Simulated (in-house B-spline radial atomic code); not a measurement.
Whole-atom quantities along the 32-electron series, configuration [Ar] 3d10 4s2 4p2. Breit and QED terms are first order and not part of the total energy; the density at the nucleus is averaged over the nuclear charge. Computed with a B-spline radial code for spherical atoms: Dirac-Hartree-Fock, average of the configuration, finite nuclei.

For ions that NIST doesn't list, the configuration is carried over from the isoelectronic series.

```json
{"ion": "Np61+", "Z": "93", "E/Z² (Eh)": "-2.9717", "Σ<r²> (bohr²)": "0.80141", "n(0)/Z³ (bohr⁻³)": "7.3647", "Lamb diamagnetic shielding (ppm)": "11796.5", "repulsion over attraction": "0.062593", "Breit energy (eV)": "975.26", "vacuum polarisation (eV)": "-231.99", "Dirac less non-relativistic energy (Eh)": "-2476.23"}
{"ion": "Pu62+", "Z": "94", "E/Z² (Eh)": "-2.9846", "Σ<r²> (bohr²)": "0.7781", "n(0)/Z³ (bohr⁻³)": "7.6277", "Lamb diamagnetic shielding (ppm)": "12008.8", "repulsion over attraction": "0.061741", "Breit energy (eV)": "1012.86", "vacuum polarisation (eV)": "-246.73", "Dirac less non-relativistic energy (Eh)": "-2605.19"}
{"ion": "Am63+", "Z": "95", "E/Z² (Eh)": "-2.9977", "Σ<r²> (bohr²)": "0.75567", "n(0)/Z³ (bohr⁻³)": "8.017", "Lamb diamagnetic shielding (ppm)": "12226.5", "repulsion over attraction": "0.060895", "Breit energy (eV)": "1051.71", "vacuum polarisation (eV)": "-262.77", "Dirac less non-relativistic energy (Eh)": "-2740.71"}
{"ion": "Cm64+", "Z": "96", "E/Z² (Eh)": "-3.011", "Σ<r²> (bohr²)": "0.73406", "n(0)/Z³ (bohr⁻³)": "8.5215", "Lamb diamagnetic shielding (ppm)": "12449.9", "repulsion over attraction": "0.060053", "Breit energy (eV)": "1091.86", "vacuum polarisation (eV)": "-280.19", "Dirac less non-relativistic energy (Eh)": "-2883"}
{"ion": "Bk65+", "Z": "97", "E/Z² (Eh)": "-3.0245", "Σ<r²> (bohr²)": "0.71325", "n(0)/Z³ (bohr⁻³)": "8.9794", "Lamb diamagnetic shielding (ppm)": "12677.3", "repulsion over attraction": "0.059224", "Breit energy (eV)": "1133.2", "vacuum polarisation (eV)": "-298.51", "Dirac less non-relativistic energy (Eh)": "-3031.16"}
{"ion": "Cf66+", "Z": "98", "E/Z² (Eh)": "-3.038", "Σ<r²> (bohr²)": "0.6932", "n(0)/Z³ (bohr⁻³)": "9.4381", "Lamb diamagnetic shielding (ppm)": "12909.5", "repulsion over attraction": "0.058405", "Breit energy (eV)": "1175.82", "vacuum polarisation (eV)": "-317.96", "Dirac less non-relativistic energy (Eh)": "-3185.79"}
{"ion": "Es67+", "Z": "99", "E/Z² (Eh)": "-3.0518", "Σ<r²> (bohr²)": "0.67388", "n(0)/Z³ (bohr⁻³)": "9.9497", "Lamb diamagnetic shielding (ppm)": "13147.3", "repulsion over attraction": "0.057594", "Breit energy (eV)": "1219.8", "vacuum polarisation (eV)": "-338.8", "Dirac less non-relativistic energy (Eh)": "-3347.54"}
{"ion": "Fm68+", "Z": "100", "E/Z² (Eh)": "-3.0658", "Σ<r²> (bohr²)": "0.65523", "n(0)/Z³ (bohr⁻³)": "10.462", "Lamb diamagnetic shielding (ppm)": "13390.4", "repulsion over attraction": "0.056792", "Breit energy (eV)": "1265.14", "vacuum polarisation (eV)": "-360.93", "Dirac less non-relativistic energy (Eh)": "-3516.3"}
{"ion": "Md69+", "Z": "101", "E/Z² (Eh)": "-3.08", "Σ<r²> (bohr²)": "0.63724", "n(0)/Z³ (bohr⁻³)": "11.042", "Lamb diamagnetic shielding (ppm)": "13639.9", "repulsion over attraction": "0.055995", "Breit energy (eV)": "1311.95", "vacuum polarisation (eV)": "-384.71", "Dirac less non-relativistic energy (Eh)": "-3692.91"}
{"ion": "No70+", "Z": "102", "E/Z² (Eh)": "-3.0944", "Σ<r²> (bohr²)": "0.61987", "n(0)/Z³ (bohr⁻³)": "11.663", "Lamb diamagnetic shielding (ppm)": "13895.6", "repulsion over attraction": "0.055206", "Breit energy (eV)": "1360.26", "vacuum polarisation (eV)": "-410.15", "Dirac less non-relativistic energy (Eh)": "-3877.45"}
{"ion": "Lr71+", "Z": "103", "E/Z² (Eh)": "-3.109", "Σ<r²> (bohr²)": "0.6031", "n(0)/Z³ (bohr⁻³)": "12.263", "Lamb diamagnetic shielding (ppm)": "14157.2", "repulsion over attraction": "0.054426", "Breit energy (eV)": "1410.05", "vacuum polarisation (eV)": "-437.07", "Dirac less non-relativistic energy (Eh)": "-4069.78"}
{"ion": "Rf72+", "Z": "104", "E/Z² (Eh)": "-3.1239", "Σ<r²> (bohr²)": "0.58689", "n(0)/Z³ (bohr⁻³)": "12.968", "Lamb diamagnetic shielding (ppm)": "14426.5", "repulsion over attraction": "0.053649", "Breit energy (eV)": "1461.52", "vacuum polarisation (eV)": "-466.16", "Dirac less non-relativistic energy (Eh)": "-4271.27"}
{"ion": "Db73+", "Z": "105", "E/Z² (Eh)": "-3.139", "Σ<r²> (bohr²)": "0.57121", "n(0)/Z³ (bohr⁻³)": "13.722", "Lamb diamagnetic shielding (ppm)": "14703.2", "repulsion over attraction": "0.052878", "Breit energy (eV)": "1514.66", "vacuum polarisation (eV)": "-497.32", "Dirac less non-relativistic energy (Eh)": "-4481.83"}
{"ion": "Sg74+", "Z": "106", "E/Z² (Eh)": "-3.1545", "Σ<r²> (bohr²)": "0.55605", "n(0)/Z³ (bohr⁻³)": "14.531", "Lamb diamagnetic shielding (ppm)": "14987.7", "repulsion over attraction": "0.052112", "Breit energy (eV)": "1569.55", "vacuum polarisation (eV)": "-530.7", "Dirac less non-relativistic energy (Eh)": "-4701.9"}
{"ion": "Bh75+", "Z": "107", "E/Z² (Eh)": "-3.1702", "Σ<r²> (bohr²)": "0.54139", "n(0)/Z³ (bohr⁻³)": "15.397", "Lamb diamagnetic shielding (ppm)": "15280.5", "repulsion over attraction": "0.051351", "Breit energy (eV)": "1626.26", "vacuum polarisation (eV)": "-566.5", "Dirac less non-relativistic energy (Eh)": "-4931.92"}
{"ion": "Hs76+", "Z": "108", "E/Z² (Eh)": "-3.1862", "Σ<r²> (bohr²)": "0.52719", "n(0)/Z³ (bohr⁻³)": "16.357", "Lamb diamagnetic shielding (ppm)": "15582.6", "repulsion over attraction": "0.050593", "Breit energy (eV)": "1684.9", "vacuum polarisation (eV)": "-605.07", "Dirac less non-relativistic energy (Eh)": "-5172.65"}
{"ion": "Mt77+", "Z": "109", "E/Z² (Eh)": "-3.2025", "Σ<r²> (bohr²)": "0.51345", "n(0)/Z³ (bohr⁻³)": "17.242", "Lamb diamagnetic shielding (ppm)": "15891.8", "repulsion over attraction": "0.049845", "Breit energy (eV)": "1745.35", "vacuum polarisation (eV)": "-645.66", "Dirac less non-relativistic energy (Eh)": "-5423"}
{"ion": "Ds78+", "Z": "110", "E/Z² (Eh)": "-3.2192", "Σ<r²> (bohr²)": "0.50014", "n(0)/Z³ (bohr⁻³)": "18.237", "Lamb diamagnetic shielding (ppm)": "16211.3", "repulsion over attraction": "0.0491", "Breit energy (eV)": "1807.91", "vacuum polarisation (eV)": "-689.48", "Dirac less non-relativistic energy (Eh)": "-5685.11"}
{"ion": "Rg79+", "Z": "111", "E/Z² (Eh)": "-3.2362", "Σ<r²> (bohr²)": "0.48724", "n(0)/Z³ (bohr⁻³)": "19.395", "Lamb diamagnetic shielding (ppm)": "16542.5", "repulsion over attraction": "0.048354", "Breit energy (eV)": "1872.73", "vacuum polarisation (eV)": "-737.08", "Dirac less non-relativistic energy (Eh)": "-5960.01"}
{"ion": "Cn80+", "Z": "112", "E/Z² (Eh)": "-3.2536", "Σ<r²> (bohr²)": "0.47473", "n(0)/Z³ (bohr⁻³)": "20.58", "Lamb diamagnetic shielding (ppm)": "16883.9", "repulsion over attraction": "0.047613", "Breit energy (eV)": "1939.74", "vacuum polarisation (eV)": "-787.9", "Dirac less non-relativistic energy (Eh)": "-6246.96"}
{"ion": "Fl82+", "Z": "114", "E/Z² (Eh)": "-3.2897", "Σ<r²> (bohr²)": "0.45084", "n(0)/Z³ (bohr⁻³)": "23.24", "Lamb diamagnetic shielding (ppm)": "17602.8", "repulsion over attraction": "0.04614", "Breit energy (eV)": "2081.01", "vacuum polarisation (eV)": "-901.52", "Dirac less non-relativistic energy (Eh)": "-6861.28"}
{"ion": "Mc83+", "Z": "115", "E/Z² (Eh)": "-3.3085", "Σ<r²> (bohr²)": "0.43943", "n(0)/Z³ (bohr⁻³)": "24.786", "Lamb diamagnetic shielding (ppm)": "17982.9", "repulsion over attraction": "0.045404", "Breit energy (eV)": "2155.6", "vacuum polarisation (eV)": "-965.4", "Dirac less non-relativistic energy (Eh)": "-7190.58"}
{"ion": "Lv84+", "Z": "116", "E/Z² (Eh)": "-3.3276", "Σ<r²> (bohr²)": "0.42835", "n(0)/Z³ (bohr⁻³)": "26.371", "Lamb diamagnetic shielding (ppm)": "18375.7", "repulsion over attraction": "0.044673", "Breit energy (eV)": "2232.83", "vacuum polarisation (eV)": "-1033.69", "Dirac less non-relativistic energy (Eh)": "-7534.45"}
{"ion": "Ts85+", "Z": "117", "E/Z² (Eh)": "-3.3473", "Σ<r²> (bohr²)": "0.41758", "n(0)/Z³ (bohr⁻³)": "28.136", "Lamb diamagnetic shielding (ppm)": "18784.6", "repulsion over attraction": "0.043941", "Breit energy (eV)": "2313.04", "vacuum polarisation (eV)": "-1107.77", "Dirac less non-relativistic energy (Eh)": "-7895.06"}
{"ion": "Og86+", "Z": "118", "E/Z² (Eh)": "-3.3675", "Σ<r²> (bohr²)": "0.40713", "n(0)/Z³ (bohr⁻³)": "30.042", "Lamb diamagnetic shielding (ppm)": "19209.7", "repulsion over attraction": "0.043211", "Breit energy (eV)": "2396.33", "vacuum polarisation (eV)": "-1187.77", "Dirac less non-relativistic energy (Eh)": "-8272.73"}
```

(1) With what power of Z does the column «Breit energy (eV)» change over this range?

Results:

(1) A fit of the logarithm of its size against log Z from Z = 93 to 118 has slope 3.77.

Cost: 50 timed runs behind this needed 0.04 to 1.2 s of wall time each (median 0.29 s), on one thread (processor not recorded).
